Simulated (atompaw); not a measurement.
**PBE PAW (atompaw) dataset for radium, scalar-relativistic all-electron reference.**

Input for atompaw 4.2.0.5:

```
Ra 88
GGA-PBE scalarrelativistic loggrid 2001 logderivrange -4 5 226
7 7 6 4 0 0
7 0 1
7 1 0
6 2 0
0 0 0
c
c
c
c
c
c
v
c
c
c
c
v
v
c
c
c
v
c
2
3.00 3.00 2.90 1.85
y
2.95
n
n
y
0.8
n
bloechl besselshape
3 1 troulliermartins
PWSCFOUT
UPFDX 0.0125d0 UPFXMIN -7.d0 UPFZMESH 88.d0
END
```

Command:

```bash
atompaw < Ra.input > Ra.log
```

The program printed (summary file):

```
[... start of the log left out ...]
 Exchange-correlation type: GGA, Perdew-Burke-Ernzerhof

 Radial integration grid is logarithmic
 r0 =   7.8597703E-05 h =   6.9165979E-03   n =      2001 rmax =   8.0000000E+01

 Scalar relativistic calculation

 SCatom converged in   4 iterations
   nz     =  88.00
   delta  =       8.582681066812E-15

 Valence Electron Orbital energies:
  n  l      occupancy      energy
   7  0      1.0000000E+00 -5.6643350E-01
   6  1      6.0000000E+00 -1.6314035E+00
   7  1      0.0000000E+00 -3.4222106E-01
   6  2      0.0000000E+00 -4.4990206E-01

 Total energy
   Total                    :   -49948.22475882419531
   Valence                  :     -893.21099473867935

 PAW parameters:
       lmax =            2
         rc =    3.0148020275862750
        irc =         1527
   rc_shape =    3.0148020275862750
    rc_vloc =    2.9123207120579608
    rc_core =    1.8577314237711846

iter nodes cp cpmin cpmax 999 1 -1.4928023E+01 -1.0000000E+02 -1.4781183E+01
iter nodes del 999 1 202.70649044448908
bsolv iter cp 1000 -15.136296613657876
iter nodes cp cpmin cpmax 1000 1 -1.5136297E+01 -1.0000000E+02 -1.4781183E+01
iter nodes del 1000 1 1092.0739008504233
terminating projector 1000
```

The run stopped because the iteration for the Blöchl projector did not settle.

The run took about 10 s on one core of a shared server CPU.
